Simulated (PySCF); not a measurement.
A mixed set of molecules.

All values: B3LYP/def2-SVPD (PySCF) at GFN2-xTB geometries, gas phase, one conformer each. Core orbitals are frozen in the response; Δα² is half the sum of the squared differences of the principal polarisabilities.

Question: Rank by HOMO energy, highest first.
A. `FC1=C(C(F)(F)F)[C@H]1F`
B. `O=C(C[SiH2]O)C(F)F`
C. `FC1=C(F)C(F)(F)[C@@H]1F`
D. `CCS[C@H]1C[SiH2]1`
E. `F/C=C(\F)C(F)=C(F)F`

Answer: D (-5.80 eV), E (-7.08 eV), B (-7.97 eV), C (-8.68 eV), A (-9.08 eV).

Question: Rank by mean static polarisability, highest first.
A. `FC1=C(F)C(F)(F)[C@@H]1F`
B. `O=C(C[SiH2]O)C(F)F`
C. `CCS[C@H]1C[SiH2]1`
D. `F/C=C(\F)C(F)=C(F)F`

Answer: C (14.56 Å³), B (10.36 Å³), D (8.59 Å³), A (7.26 Å³).

Question: Rank by HOMO–LUMO gap, lowest first.
A. `FC(=C(/C(=C/F)F)F)F`
B. `CCS[C@H]1C[SiH2]1`
C. `O=C(C[SiH2]O)C(F)F`
D. `FC1=C(C(F)(F)F)[C@H]1F`

Answer: B (5.38 eV), A (5.50 eV), C (5.91 eV), D (7.63 eV).

All values together:

| SMILES | formula | μ (D) | HOMO (eV) | LUMO (eV) | α (Å³) | Δα (Å³) | electrons | α per electron (Å³) |
| --- | --- | --- | --- | --- | --- | --- | --- | --- |
| FC1=C(F)C(F)(F)[C@@H]1F | C4HF5 | 1.62 | -8.68 | -1.12 | 7.26 | 2.05 | 70 | 0.104 |
| F/C=C(\F)C(F)=C(F)F | C4HF5 | 1.10 | -7.08 | -1.59 | 8.59 | 7.42 | 70 | 0.123 |
| O=C(C[SiH2]O)C(F)F | C3H6F2O2Si | 1.40 | -7.97 | -2.06 | 10.36 | 2.30 | 72 | 0.144 |
| CCS[C@H]1C[SiH2]1 | C4H10SSi | 1.88 | -5.80 | -0.42 | 14.56 | 4.07 | 64 | 0.228 |
| FC1=C(C(F)(F)F)[C@H]1F | C4HF5 | 1.83 | -9.08 | -1.45 | 7.41 | 2.23 | 70 | 0.106 |

Conformers: `[F:1]/[CH:2]=[C:3](\[F:4])[C:5]([F:6])=[C:7]([F:8])[F:9]` with C2–C3–C5–F6 0°; `[O:1]=[C:2]([CH2:3][SiH2:4][OH:5])[CH:6]([F:7])[F:8]` with O1–C2–C3–Si4 -71°, C2–C3–Si4–O5 48°, C3–Si4–O5–H -18°, O1–C2–C6–F7 112°; `[CH3:1][CH2:2][S:3][C@H:4]1[CH2:5][SiH2:6]1` with C1–C2–S3–C4 -81°, C2–S3–C4–C5 -77°.

Timing: 5 timed runs behind this (TDDFT B3LYP/def2-SVPD; inputs of 10 to 16 atoms) took 34 to 81 s of wall time each (median 63 s), on one thread of various Arm Neoverse and Intel Xeon processors. The hosts were shared with other jobs.
